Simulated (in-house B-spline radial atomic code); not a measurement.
Inner levels of hassium as electrons are removed. A shift is the extra binding of the orbital against the neutral atom ([Rn] 5f14 6d3/2(4) 6d5/2(2) 7s2). The density at the nucleus is averaged over the nuclear charge. Computed with a B-spline radial code for spherical atoms: Dirac-Hartree-Fock, jj configuration that fills j = l - 1/2 first, finite nuclei.

A number in brackets counts the electrons of a j subshell.

```tsv
ion	configuration	shift of 2s1/2 (eV)	shift of 2p1/2 (eV)	shift of 1s1/2 (eV)	radius of 2s1/2 (bohr)	radius of 2p1/2 (bohr)	radius of 1s1/2 (bohr)	Σ<r²> (bohr²)	change of density at nucleus (bohr⁻³)
Hs86+	[Ar] 3d3/2(4)	7515.93	7591.67	7733.36	0.042963	0.033762	0.010515	0.18824	-252289
Hs87+	[Ar] 3d3/2(3)	7802.13	7878.16	8032.31	0.04294	0.033737	0.010516	0.17462	-242129
Hs88+	[Ar] 3d3/2(2)	8090.7	8167.06	8334.03	0.042916	0.033711	0.010516	0.16127	-231831
Hs89+	[Ar] 3d3/2(1)	8381.63	8458.38	8638.54	0.042893	0.033685	0.010516	0.14818	-221397
Hs90+	[Ne] 3s2 3p6	8674.92	8752.1	8945.84	0.042868	0.033658	0.010516	0.13536	-210824
Hs91+	[Ne] 3s2 3p1/2(2) 3p3/2(3)	8939.72	9030.9	9251.71	0.042844	0.033632	0.010515	0.11816	-198845
Hs92+	[Ne] 3s2 3p1/2(2) 3p3/2(2)	9206.1	9311.47	9559.72	0.042819	0.033606	0.010514	0.1012	-186749
Hs93+	[Ne] 3s2 3p1/2(2) 3p3/2(1)	9474.08	9593.82	9869.88	0.042794	0.033579	0.010513	0.084452	-174536
Hs94+	[Ne] 3s2 3p1/2(2)	9743.64	9877.95	10182.2	0.042769	0.033553	0.010512	0.067928	-162204
Hs95+	[Ne] 3s2 3p1/2(1)	10058.7	10192.8	10585.8	0.042724	0.033551	0.01051	0.056041	-236377
Hs96+	[Ne] 3s2	10375.8	10509.7	10992.8	0.04268	0.03352	0.010507	0.04433	-312063
Hs97+	[Ne] 3s1	10658.5	10816.7	11345.8	0.042678	0.033489	0.010506	0.031002	-750152
Hs98+	[He] 2s2 2p6	10942.6	11125.3	11700.9	0.042655	0.033458	0.010505	0.017825	-1.19419e+06
Hs99+	[He] 2s2 2p1/2(2) 2p3/2(3)	11440.9	11712.9	12410.6	0.042537	0.033335	0.010502	0.015175	-1.16664e+06
Hs100+	[He] 2s2 2p1/2(2) 2p3/2(2)	11942	12304.5	13125.5	0.042419	0.033213	0.010498	0.012572	-1.13881e+06
```

Time and hardware: 16 timed runs behind this took 0.15 to 2.5 s of wall time each (median 0.29 s), on one thread (processor not recorded).
